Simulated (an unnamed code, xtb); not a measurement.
Species: PbCl, charge 0, multiplicity 2. SMILES: [Cl][Pb]

Atoms: Pb1, Cl2. Bonds: Pb1-Cl2.

Optimised bond lengths (Å) and angles (degrees) at several levels: GFN-FF with xtb; HF/def2-TZVP with the unnamed code; SVWN5/def2-TZVP with the unnamed code; PBE/def2-TZVP with the unnamed code; B3LYP-D3(BJ)/def2-TZVP with the unnamed code; PBE0/def2-TZVP with the unnamed code; wB97X-V/def2-TZVP with the unnamed code.

| coordinate | GFN-FF | HF/def2-TZVP | SVWN5/def2-TZVP | PBE/def2-TZVP | B3LYP-D3(BJ)/def2-TZVP | PBE0/def2-TZVP | wB97X-V/def2-TZVP |
|---|---|---|---|---|---|---|---|
| Pb1-Cl2 | 2.406 | 2.489 | (withheld) | 2.483 | 2.491 | 2.462 | 2.458 |

Problem. Some entries are withheld; supply them.

Solution. 
- Pb1-Cl2, SVWN5/def2-TZVP: 2.437
